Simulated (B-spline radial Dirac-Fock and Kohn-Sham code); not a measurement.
## Elastic scattering of 4.93 keV electrons by neutral californium

Calculated with an atomic code on a B-spline grid, using relativistic (Dirac) partial waves in the static field of the Dirac-Fock atom with Furness-McCarthy exchange, without polarisation or absorption potentials.

```csv
θ (°),dσ/dΩ (Å²/sr),Sherman function
0,134,0.000
0.5,126,0.000
1,106,0.000
2,62.3,0.000
4,20.5,0.000
8,3.71,0.001
12,1.12,0.002
16,0.503,-0.003
24,0.169,-0.018
32,0.0764,-0.004
45,0.0304,0.081
60,0.0131,-0.017
75,0.00916,-0.219
90,0.00927,-0.009
105,0.00685,0.287
120,0.00258,0.447
135,0.00420,-0.382
150,0.0166,-0.210
165,0.0333,-0.083
180,0.0412,0.000
```

The total elastic cross section is 1.66 Å², the first transport cross section 0.151 Å² and the second, weighted with (3/2) sin²θ, 0.181 Å². The mean deflection is ⟨1 − cos θ⟩ = 0.0910, and 3.4 % of the collisions scatter beyond 90°.

On this grid of angles the cross section has minima near 75°, 120°.

Phase shifts modulo π (rad) for κ = −1 to −5: 0.029, 1.068, -0.582, 1.178, 0.124.
